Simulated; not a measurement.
Input (B97M-V/def2-TZVPD):

Input:
```yaml
crystal:
  periodic: [false, false, false]
  atoms:
    - {symbol: C, position_ang: [-0.00000000, -0.00000000, 0.00000000]}
    - {symbol: H, position_ang: [1.07877132, 0.00818296, 0.01706258]}
    - {symbol: H, position_ang: [-0.54598586, 0.92977198, -0.03910430]}
    - {symbol: H, position_ang: [-0.53278545, -0.93795494, 0.02204172]}
basis:
  gaussian:
    orbitals: def2-TZVPD
hamiltonian:
  xc: {name: B97M-V}
magnetization: {spin_polarized: true, initial_magnetization: 1}
output: {forces: true}
```

End of the output:

```
327 factors; their error is unknown
mean field: 0.18 GiB planned
mean field evaluation 1: about -1081.4417 eV, gradient 2.4e1 eV
mean field evaluation 2: about -1080.3632 eV, gradient 2.7e1 eV
mean field evaluation 4: about -1084.3894 eV, gradient 8.8e-2 eV
mean field evaluation 8: about -1084.3775 eV, gradient 1.9e-3 eV
mean field -1084.37749947 eV, -39.8501380881 hartree, gradient 6.9e-5 eV, S^2 0.754743; 0 other end points of the search recorded, 0 dependent functions left out
the calculation of the forces begins
reference -1084.37754217 eV, -39.8501396573 hartree; 5, 4 occupied and 59, 60 virtual orbitals, 327 factors
Total energy: -1084.37754217 eV, -39.8501396573 hartree
Atom 0 at    -0.000000    -0.000000     0.000000 Å, force    -0.000329    -0.000002    -0.000005 eV/Å
Atom 1 at     1.078771     0.008183     0.017063 Å, force    -0.175813    -0.001334    -0.002781 eV/Å
Atom 2 at    -0.545986     0.929772    -0.039104 Å, force     0.089147    -0.151519     0.006375 eV/Å
Atom 3 at    -0.532785    -0.937955     0.022042 Å, force     0.086996     0.152856    -0.003589 eV/Å
Dipole moment:    -0.000000    -0.000000    -0.000000 e Å
```
